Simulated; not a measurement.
Reaction (substitution at a C–C bond): `CC1(O)C=C1` + `C[NH][AlH][SH]` → `C[N](C)[AlH][SH]` + `OC1C=C1`

Program: an electronic-structure code. Geometries: PBE0-D4/def2-TZVP. ΔE: electronic, gas phase. CCSD(T)/CBS is the MP2 limit (def2-TZVPP, def2-QZVPP) plus CCSD(T) − MP2 in def2-TZVPP, frozen cores. Functionals use def2-TZVPP. Each species was taken in one conformer, which may not be the lowest.

(1) Is it downhill or uphill in electronic energy at CCSD(T)/CBS, and by how much? (Best estimate.)

(2) What do these levels give: BLYP-D4, revPBE, CAM-B3LYP, MP2/def2-SVP, CCSD/def2-SVP, CCSD(T)/def2-SVP? (An estimate is asked.)

Largest T1 diagnostic among the species: 0.012.

Results:

(1) Computed: Uphill: ΔE = +47.4 kJ/mol.

(2) Computed: BLYP-D4 41.1, revPBE 44.5, CAM-B3LYP 44.5, MP2/def2-SVP 46.4, CCSD/def2-SVP 43.0, CCSD(T)/def2-SVP 43.2 kJ/mol.

Leaving LDA and LC-ωPBE aside and taking each functional with its dispersion term where it has one, the values, not all of them listed here, spread over 6.0 kJ/mol, from BLYP-D4 to B97M-V. At CCSD(T), def2-SVP lies −4.2 kJ/mol from the extrapolated value and def2-TZVPP −2.1 kJ/mol.

Wall-clock times of runs on species here: PBE0-D4/def2-TZVP vibrational analysis (3 runs), 1.7 to 5.3 min each. They ran on 2 to 4 threads of various Arm Neoverse and Intel Xeon processors. Shared hosts; development build.
